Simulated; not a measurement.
A set of 12 reactions (ligand exchange), with CCSD(T)/CBS values in kJ/mol:

```csv
reaction,ΔE
`C[SiH2]CS` + CH₃OH → `CO[SiH2]CS` + CH₄,-100.4
`C[NH][GaH][InH2]` + `C[NH][GeH3]` → `C[N]([GeH3])[InH2]` + `C[NH][GaH2]`,21.4
`CC(C)(C)[NH][In]([Cl])[Cl]` + `CCNCC` → `CC[N](CC)[In]([Cl])[Cl]` + `CC(C)(C)N`,7.4
`Cl[Si](Cl)(Cl)[GeH2][Si](Cl)(Cl)Cl` + `CC(C)(C)O` → `CC(C)(C)O[Si](Cl)(Cl)Cl` + `Cl[Si](Cl)(Cl)[GeH3]`,-89.1
`S/C=[CH]\[InH2]` + `CNC` → `C[N](C)[InH2]` + `C=CS`,-32.1
`CO[C](=N)[GeH3]` + `CNC` → `C[N](C)[GeH3]` + `COC=N`,-18.1
`NCCO[SiH3]` + `O[SiH2][GeH3]` → `[SiH3]O[SiH2][GeH3]` + `NCCO`,-16.2
`NCCO[SiH3]` + `C[O][Ga]([OH])[SH]` → `C[O][Ga]([SH])[O][SiH3]` + `NCCO`,-11.3
`CC(C)(C)[NH][In]([Cl])[Cl]` + H–F → `[F][In]([Cl])[Cl]` + `CC(C)(C)N`,-18.1
`C=C(O)[CH2][GaH2]` + `B[AsH]N` → `B[As](N)[GaH2]` + `C=C(C)O`,-91.1
`[OH][AlH][Al]([F])[CH2]S` + H₂S → `[OH][AlH][SH]` + `[F][AlH][CH2]S`,-83.2
`C[SiH2]C(=N)O` + `[OH][GeH3]` → `C[SiH2][O][GeH3]` + `N=CO`,-116.8
```

Calculated with an electronic-structure code (gas phase, PBE0-D4/def2-TZVP geometries, no zero-point term in ΔE). CCSD(T)/CBS adds triple-zeta CCSD(T) − MP2 to the extrapolated MP2 energy (def2 sets, frozen cores). This one scheme is used for every species. Functionals use def2-TZVPP. B3LYP here is the variant with VWN-RPA as its local correlation; programs differ in this. def2 core potentials past Kr. For As, Ga, Ge, In outer-core shells are correlated without core-valence functions, which leaves a few kJ/mol of doubt a bond. Scalar relativity is left out up to krypton. Each species was taken in one conformer, which may not be the lowest. Close contacts that the SMILES don't draw, and that count in the energies: Ga···O 2.39 Å in `C=C(O)[CH2][GaH2]`; S···Al 2.50 Å in `[OH][AlH][Al]([F])[CH2]S`.

Question: Give the mean, mean absolute and largest difference (level minus CCSD(T)/CBS, kJ/mol) for: r2SCAN-D4, PBE0-D4, ωB97M-V, B2PLYP, PBE, PBE0, B3LYP, HF/def2-TZVPP, MP2/def2-TZVPP, SCS-MP2/def2-TZVPP, CCSD/def2-TZVPP, CCSD(T)/def2-TZVPP, HF/def2-QZVPP, SCS-MP2/def2-QZVPP. (Best estimate.)

Answer: The calculation gave: 
| level | mean | mean absolute | largest |
| --- | --- | --- | --- |
| r2SCAN-D4 | -0.2 | 4.2 | -17.9 |
| PBE0-D4 | 4.6 | 7.7 | 16.2 |
| ωB97M-V | 0.0 | 4.5 | -15.7 |
| B2PLYP | -1.9 | 4.8 | -18.7 |
| PBE | 5.8 | 11.9 | -23.3 |
| PBE0 | 4.1 | 9.0 | -20.9 |
| B3LYP | -1.1 | 7.1 | -31.9 |
| HF/def2-TZVPP | -8.5 | 16.9 | -43.6 |
| MP2/def2-TZVPP | -0.8 | 3.5 | 9.2 |
| SCS-MP2/def2-TZVPP | -2.3 | 3.9 | -7.6 |
| CCSD/def2-TZVPP | -0.6 | 3.6 | -6.2 |
| CCSD(T)/def2-TZVPP | 0.3 | 1.6 | -3.2 |
| HF/def2-QZVPP | -9.6 | 17.5 | -46.0 |
| SCS-MP2/def2-QZVPP | -2.9 | 3.9 | -10.3 |

The largest T1 diagnostic in the set is 0.017, for `C[N](C)[InH2]` (customary mark 0.02).

CCSD(T)/CBS is a level of theory with its own doubt, and the functionals carry their triple-zeta basis error, so these figures describe this set and don't rank the functionals.

Wall times of runs on species here (2 to 18 atoms): PBE0-D4/def2-TZVPP single point (43 runs), 0.15 to 12 s each on 2 to 5 threads, plus one NVIDIA H100 GPU for 6 of the runs; wB97M-V/def2-TZVPP single point (43 runs), 0.55 to 23 s each on 2 to 5 threads, plus one NVIDIA H100 GPU for 6 of the runs; PBE0-D4/def2-TZVP relaxation (43 runs), 0.6 s to 2.3 min each on 2 to 5 threads, plus one NVIDIA H100 GPU for 7 of the runs; PBE0-D4/def2-TZVP vibrational analysis (37 runs), 1.2 s to 5.1 min each on 2 to 4 threads, plus one NVIDIA H100 GPU for 2 of the runs. They ran on various AMD EPYC, Arm Neoverse and Intel Xeon processors (where recorded). Some hosts and some GPUs were shared with other jobs. The program was a development build.
